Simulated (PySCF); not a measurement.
## TDDFT excited states: CH11FSi4

Species: CH11FSi4.
InChI=1S/CH11FSi4/c2-1-4-6-5-3/h1,4-6H2,3H3

Theory: TDDFT CAM-B3LYP/def2-SVPD, vertical, gas phase, core orbitals frozen in the response in PySCF. The structure is a single GFN2-xTB conformer in the gas phase; no vibrational or solvent corrections. GFN2-xTB frequencies show an imaginary mode (39i cm⁻¹), so this geometry is no minimum at that level. Torsions of this conformer, `[F:1][CH2:2][SiH2:3][SiH2:4][SiH2:5][SiH3:6]`: F1–C2–Si3–Si4 -45°, C2–Si3–Si4–Si5 45°, Si3–Si4–Si5–Si6 47°.

Problem. Predict the UV-vis stick spectrum at this level.

Solution. 

| state | E (eV) | E (hartree) | f | \|μ\| (D) | main configurations (H = HOMO, L = LUMO) |
| --- | --- | --- | --- | --- | --- |
| S1 | 6.78 | 0.2493 | 0.100 | 1.97 | H→L+1 (50%), H→L (22%), H→L+2 (11%) |
| S2 | 6.89 | 0.2530 | 0.103 | 1.98 | H→L (39%), H-1→L (24%), H→L+1 (17%) |
| S3 | 7.12 | 0.2616 | 0.039 | 1.20 | H-1→L (61%), H→L (15%) |
| S4 | 7.16 | 0.2631 | 0.078 | 1.70 | H-1→L+1 (78%) |
| S5 | 7.41 | 0.2721 | 0.209 | 2.73 | H→L+4 (46%), H→L+2 (11%), H-1→L+4 (10%) |
| S6 | 7.46 | 0.2741 | 0.024 | 0.92 | H→L+2 (32%), H-2→L (12%), H→L+1 (10%) |
| S7 | 7.49 | 0.2754 | 0.079 | 1.67 | H-2→L (52%), H-1→L+2 (10%) |
| S8 | 7.56 | 0.2780 | 0.068 | 1.54 | H-1→L+2 (25%), H→L+2 (23%), H→L+3 (11%) |

Triplets, Tamm–Dancoff:

| state | E (eV) | λ (nm) | main configurations (H = HOMO, L = LUMO) |
| --- | --- | --- | --- |
| T1 | 5.93 | 209.1 | H→L (67%), H-1→L (16%) |
| T2 | 6.08 | 204.0 | H→L+1 (65%), H-1→L+1 (15%) |
| T3 | 6.36 | 194.8 | H-1→L+1 (22%), H→L+2 (17%), H-1→L (14%) |

The lowest singlet comes at 183 nm (654 kJ/mol) in the vacuum ultraviolet; it is of moderate strength; its leading configuration is HOMO→LUMO+1 (50%). The most intense listed level is S5 at 7.41 eV (167 nm, f = 0.209), 0.62 eV above S1. Löwdin shares by element: HOMO silicon 78% (atoms not listed hold the other 22%); LUMO silicon 57% or more, hydrogen 10% or more (atoms not listed hold the other 33%). The listed states span 0.78 eV. Orbital energies (eV): HOMO-3 -10.50, HOMO-2 -10.08, HOMO-1 -9.58, HOMO -9.42, LUMO 0.43, LUMO+1 0.62, LUMO+2 0.96. Weighted by f, the mean energy of these states is 7.22 eV. The window holds the lowest 8 singlets.

The TDDFT CAM-B3LYP/def2-SVPD run behind this (17 atoms in its input) took 1.8 min (wall time) on one thread of Arm Neoverse N1, with a peak memory of 1.1 GiB. The host was shared with other jobs.
